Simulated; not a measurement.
`C[CH2][GaH][SeH]` + NH₃ → `[NH2][GaH][SeH]` + ethane  (ligand exchange at a Ga–C bond)

Isolated molecules relaxed with PBE0-D4/def2-TZVP; ΔE leaves out vibrations. CCSD(T)/CBS adds triple-zeta CCSD(T) − MP2 to the extrapolated MP2 energy (def2 sets, frozen cores). This one scheme is used for every species. For Ga, Se outer-core shells are correlated without core-valence functions, which leaves a few kJ/mol of doubt a bond. Scalar relativity is left out up to krypton. One conformer a species, not always the lowest.

`C[CH2][GaH][SeH]`:

```xyz
11

C     0.710    0.576    0.980
C    -0.439    0.880    0.031
Ga   -0.952   -0.567   -1.205
Se    0.196   -2.597   -1.152
H     0.484   -0.275    1.628
H     0.931    1.427    1.631
H     1.628    0.335    0.439
H    -1.345    1.150    0.585
H    -0.212    1.753   -0.592
H    -2.096   -0.515   -2.273
H     1.094   -2.166   -0.073
```

NH₃:

Cartesian coordinates in Å:
```
N 0.167 -0.134 -0.184
H 0.002 -0.689 0.647
H 0.570 0.744 0.120
H -0.739 0.078 -0.584
```

`[NH2][GaH][SeH]`:

Z-matrix (Å, degrees):
```
N
Ga 1 1.809
H 1 1.005 2 123.5
H 1 1.005 2 124.2 3 -179.7
Se 2 2.330 1 115.0 3 -179.9
H 2 1.554 1 121.8 3 0.0
H 5 1.467 2 92.2 1 -179.2
```

`CC`:

```xyz
8

C     0.537   -0.164   -0.511
C    -0.537    0.164    0.511
H     0.618   -1.242   -0.673
H     0.322    0.298   -1.478
H     1.518    0.193   -0.187
H    -0.618    1.241    0.673
H    -0.322   -0.298    1.478
H    -1.518   -0.193    0.187
```

```json
{"species": "`C[CH2][GaH][SeH]`", "CCSD(T)/CBS(def2) energy (Eh)": "-4405.00136"}
{"species": "NH₃", "CCSD(T)/CBS(def2) energy (Eh)": "-56.50880"}
{"species": "`[NH2][GaH][SeH]`", "CCSD(T)/CBS(def2) energy (Eh)": "-4381.81164"}
{"species": "`CC`", "CCSD(T)/CBS(def2) energy (Eh)": "-79.71954"}
```

(1) Work out ΔE.

Largest T1 diagnostic among the species: 0.012.

Answers

(1) ΔE = (-4381.81164) + (-79.71954) − (-4405.00136) − (-56.50880) = -0.02102 Eh = -55.2 kJ/mol.

The D4 term adds +6.7 kJ/mol with B3LYP and +3.9 kJ/mol with PBE0; it sums over pairs of atoms, weighted by their polarisabilities, and B3LYP, whose exchange is more repulsive, gets the larger term. In def2-TZVPP, CCSD(T) changes the Hartree–Fock value by +17.7 kJ/mol (the triples alone add +2.3 kJ/mol) and MP2 changes it by +17.6 kJ/mol.

B3LYP here is the variant with VWN-RPA as its local correlation; programs differ in this.

Wall times of runs on species here (4 to 11 atoms): PBE0-D4/def2-TZVPP single point (4 runs), 0.46 to 4.1 s each on 2 to 4 threads; PBE0-D4/def2-TZVP relaxation (4 runs), 2.4 to 28 s each on 2 to 4 threads; PBE0-D4/def2-TZVP vibrational analysis (3 runs), 7.5 s to 1.9 min each on 2 threads; CCSD(T)/def2-TZVPP single point (4 runs), 1.6 s to 4.4 min each on 2 to 4 threads. They ran on AMD EPYC 7R13 or Arm Neoverse V2 (where recorded). Some hosts were shared, and the program was a development build.
